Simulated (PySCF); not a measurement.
Molecule: `InChI=1S/C2H7NOSi/c1-3-5-4-2/h1,5H2,2H3`.

Bonds (- single, = double, # triple, : aromatic): C1=N2 1.261 Å, N2-Si3 1.753 Å, Si3-O4 1.654 Å, O4-C5 1.403 Å. C1 carries H6, H7; Si3 carries H8, H9; C5 carries H10, H11, H12. H6 is cis to Si3; H7 is trans to Si3.

Geometry PBE0-D3(BJ)/def2-SVP throughout; GIAO in PySCF, gas phase, one conformer, non-relativistic; equivalent atoms averaged; functional PBE0.

For orientation, aug-cc-pVDZ gives these absolute shieldings σ: C1 28.0, C5 144.8, N2 -122.8, Si3 428.3, O4 320.2, H7 22.47, H6 22.38, H8/H9 26.12, H10/H11/H12 27.51 ppm.

A run gave: C1 34.1, C5 143.6, N2 -107.2, Si3 415.7, O4 315.8, H7 23.59, H6 23.53, H8/H9 26.65, H10/H11/H12 28.18 ppm (absolute shieldings σ).

Task: Which basis set was used in that run?
A. IGLO-III
B. 6-31G*
C. def2-SVP
D. pcSseg-2
E. pcSseg-0

Result: B. Si3 tells them apart best: 6-31G* gives 415.7, pcSseg-2 gives 362.5, def2-SVP gives 435.9, pcSseg-0 gives 378.6, IGLO-III gives 369.3 ppm.

Time and hardware: 6 timed runs behind this (inputs of 12 atoms) took 3.9 to 27 s of wall time each (median 13 s), on one thread (processor not recorded). Among them: PBE0/pcSseg-0 NMR shielding, 3.9 s; PBE0/IGLO-III NMR shielding, 27 s. This isn't a like-for-like benchmark.
